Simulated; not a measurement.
Values are calculated unless marked as measured or tabulated.
Problem. Numerical settings for neutral livermorium, [Rn] 5f14 6d10 7s2 7p4. Level of theory: scalar-relativistic Kohn-Sham, PBEsol, spin-unpolarised, spherical densities, finite nucleus; Fermi nuclear charge, rms radius 6.12 fm (estimated from 0.836 A^(1/3) + 0.57 fm) (a radial shooting solver on a logarithmic mesh with Libxc functionals). The defaults (mesh step 0.008 in ln r, mesh end at 40 bohr or more with all orbitals vanishing there, Anderson mixing 0.5 over 9 steps, residual threshold near 1e-9 with the energy settled to 1e-9 hartree or 1e-11 of itself, here a cap of 93 iterations) give E = -51633.765 hartree and 7p at -5.239 eV in 15 iterations. Run on one thread of a shared host, so times are rough (Arm Neoverse V1): 0.22 s of CPU time, 0.22 s wall, 15 iterations on 2440 mesh points. One setting is changed at a time: mesh step in ln r 0.003; mesh step in ln r 0.02; mesh step in ln r 0.2; mesh end (bohr) 20; mesh end (bohr) 3; residual threshold 0.01; residual threshold 1e-05; mixing 1; linear mixing, mixing 0.2; linear mixing, mixing 0.05; mixing history 2; iteration cap 3. Which runs fail to converge, and which converge to a wrong energy?

Solution. Not converged within the cap: mesh step in ln r 0.2; linear mixing, mixing 0.05; iteration cap 3. Settled on a wrong energy, with an occupied level pushed above zero by the early mesh end: mesh end (bohr) 3 (+3.88 hartree). Apart from these: no run marked as converged misses the energy by more than 1 mhartree.
